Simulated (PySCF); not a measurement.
An equivalent PySCF input for Po²⁺ (polonium, charge +2), [Xe] 4f14 5d10 6s2 6p2, high-spin 3P determinant, with a scalar-relativistic core potential:

```python
from pyscf import gto, scf, dft, mp, cc
import basis_set_exchange as bse
txt = bse.get_basis("aug-cc-pVQZ-PP", elements=["Po"], fmt="nwchem", header=False, augment_diffuse=1)
cut = txt.index("\nECP")
mol = gto.M(atom="Po 0 0 0", charge=2, spin=2, symmetry="D2h",
            basis=gto.basis.parse(txt[:cut]),
            ecp={"Po": gto.basis.parse_ecp(txt[cut:])})
mf = scf.UHF(mol)
mf.irrep_nelec = {'Ag': (4, 4), 'B1g': (1, 1), 'B2g': (1, 1), 'B3g': (1, 1), 'B1u': (2, 1), 'B2u': (2, 1), 'B3u': (1, 1)}
mf.kernel()
```

It reaches the same state as the run whose output follows, and the same energy. The run itself started from symmetry-adapted Hartree-Fock orbitals and held the occupation by maximum overlap, so the iterations belong to that start.

```
SCF conv_tol = 1e-09
number electrons alpha = 12  beta = 10
cycle= 1 E= -235.817762987566  delta_E= -0.00277  |g|= 0.0168  |ddm|= 0.0968
cycle= 2 E= -235.817982426304  delta_E= -0.000219  |g|= 0.00523  |ddm|= 0.0259
cycle= 3 E= -235.818007932089  delta_E= -2.55e-05  |g|= 0.000406  |ddm|= 0.0121
cycle= 4 E= -235.818008107544  delta_E= -1.75e-07  |g|= 7.38e-05  |ddm|= 0.00105
cycle= 5 E= -235.818008110448  delta_E= -2.9e-09  |g|= 1.54e-05  |ddm|= 0.000166
cycle= 6 E= -235.818008110544  delta_E= -9.58e-11  |g|= 1.29e-06  |ddm|= 4.38e-05
converged SCF energy = -235.818008110544  <S^2> = 2.0068969  2S+1 = 3.0045944
```

Energies and moments cover only the electrons outside the core potential. Spin-orbit coupling is strong in this species (close to jj coupling), so the high-spin LS determinant is a model state, not a physical level.
